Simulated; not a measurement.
Results of a calculation; reference values are marked as such.
Ra+, configuration [Rn] 7s1. Code: a radial shooting solver on a logarithmic mesh with Libxc functionals. Model: scalar-relativistic Kohn-Sham, LB94 model potential, spin-polarised, spherical densities, finite nucleus; open shells are filled with parallel spins first (spin-orbit coupling, left out, can overturn this in heavy ions); Fermi nuclear charge, rms radius 5.7211 fm.

Normalised radial functions P(r) = r R(r), r in bohr:

| r | 7s down |
|---|---|
| 0.000919 | 0.0204 |
| 0.001473 | 0.0277 |
| 0.002381 | 0.0361 |
| 0.003848 | 0.0437 |
| 0.006169 | 0.0461 |
| 0.009969 | 0.0354 |
| 0.01611 | 0.0029 |
| 0.02583 | -0.0457 |
| 0.04174 | -0.0691 |
| 0.06746 | -0.0007 |
| 0.1081 | 0.0967 |
| 0.1748 | -0.0027 |
| 0.2824 | -0.1351 |
| 0.4528 | 0.1117 |
| 0.7318 | 0.1102 |
| 1.183 | -0.2934 |
| 1.896 | -0.0422 |
| 3.064 | 0.5386 |
| 4.952 | 0.4519 |
| 7.939 | 0.0911 |
| 12.83 | 0.0025 |

7s down (empty): eigenvalue -12.549 eV, 6 radial nodes at r = 0.0166, 0.0677, 0.174, 0.384, 0.830, 1.96 bohr, <r> = 4.01 bohr, 90 % of the charge inside 5.69 bohr.

Time and hardware: the calculation behind this needed 12 s on one thread (processor not recorded).
